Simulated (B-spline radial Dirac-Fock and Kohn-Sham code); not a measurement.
# Internal conversion coefficients of Ra at 21.6 keV

Z = 88 (radium), transition energy 21.6 keV. Calculated with a B-spline atomic structure program, using a Dirac-Hartree-Slater potential of the neutral atom with a Latter tail (no hole, which puts coefficients of high multipoles low close above an edge), finite nucleus with surface currents. The K shell is not open to conversion at this energy. Subshells that would emit electrons below 1 keV are left out.

```
subshell  electron energy (keV)     E1     E2        E4      M1     M2
      L1                   2.36  0.841    162     15400     194  23600
      L2                   3.12   1.67   5860  9.44e+06    22.2    921
      L3                   6.16   2.34   6230  1.57e+07    1.55  14300
      M1                  16.78  0.234   39.9     82900    46.1   6710
      M2                  17.11  0.292   1520  1.27e+07    5.72    372
      M3                  17.81  0.431   1680  1.14e+07   0.396   4100
      M4                  18.35  0.140   26.2  2.28e+07  0.0559   74.1
      M5                  18.50  0.175   19.5  2.74e+07  0.0296   3.91
   total                          6.54  16600  1.28e+08     288  54100
```

Problem. For a pure M1 transition, what fraction of decays emits a photon?

Solution. 1/(1 + α) = 0.00346 with the total α = 288; the total includes the outer subshells that are not listed.
